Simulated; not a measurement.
Values are calculated unless marked as measured or tabulated.
Ra, 88 electrons, occupied as [Rn] 7s2 (the NIST ground configuration). Code: a radial shooting solver on a logarithmic mesh with Libxc functionals. Model: scalar-relativistic Kohn-Sham, PBEsol, spin-polarised, spherical densities, point nucleus.

Normalised radial functions P(r) = r R(r), r in bohr:

r	6p
0.002439	0.0067
0.003973	0.0144
0.006421	0.0298
0.01046	0.0585
0.01704	0.1018
0.02754	0.1388
0.04486	0.1055
0.07308	-0.0618
0.1181	-0.1945
0.1924	0.0548
0.3134	0.2601
0.5065	-0.2429
0.8251	-0.2740
1.344	0.5782
2.172	0.7512
3.539	0.2760
5.765	0.0316
9.316	0.0007
15.18	0.0000

6p: eigenvalue -16.604 eV, 4 radial nodes at r = 0.0631, 0.180, 0.419, 0.978 bohr, <r> = 2.10 bohr, 90 % of the charge inside 3.05 bohr.

Timing: the run behind this needed 4.7 s on one thread (processor not recorded).
